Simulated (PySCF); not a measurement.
## Electric field gradients of SMILES C1[C](=C)[AlH2-][AsH2+]1, C3H8AlAs

Geometry:
```tsv
atom	x (Å)	y (Å)	z (Å)
C1	-0.891	-1.834	-0.155
C2	-0.047	-0.813	0.048
C3	-0.349	0.296	1.026
As4	0.015	1.859	-0.122
Al5	1.562	-0.293	-1.012
H6	-0.694	-2.605	-0.907
H7	-1.818	-1.954	0.424
H8	-1.354	0.282	1.476
H9	0.404	0.344	1.831
H10	0.046	3.041	0.830
H11	-1.367	2.101	-0.691
H12	1.623	-0.491	-2.590
H13	2.875	0.048	-0.168
```

Calculated values (PySCF integrals, density fitting): field gradients with picture change, PBE0/pcJ-1 (dyall-v2z on As, pcJ-1 with s functions decontracted on Al), spin–orbit X2C-1e with SNSO screening, isolated molecule, Gaussian nuclear model, PBE0-D3(BJ)/def2-SVP geometry.

Quadrupole moments (barn): 75As 0.314, 27Al 0.1466.

Question: Give Vzz, the asymmetry η and eQq/h.

Answer: 
```csv
nucleus,atoms,Vzz (au),η,eQq/h (MHz)
75As,As4,-2.234,0.10,-164.8
27Al,Al5,1.239,0.09,42.7
```

Question: Where would the pure NQR of 75As at As4 lie?

Answer: I = 3/2: ν = ½|eQq/h|(1 + η²/3)^½ = 83 MHz, an estimate for the free molecule; solids mostly lie some per cent lower.

Question: What do the heavy atoms' gradients become without picture change, and without relativity?

Answer: 
| atoms | with picture change | without | non-relativistic |
| --- | --- | --- | --- |
| As4 | -2.234 | -2.300 | -2.183 |

Vzz in au. Without picture change the untransformed operator acts on decoupled orbitals, whose amplitude near the nucleus is too large.

Of two timed runs behind this (inputs of 13 atoms), the shorter needed 69 s of wall time and the longer 3.9 min, on one thread of Arm Neoverse V1. The hosts were shared with other jobs.
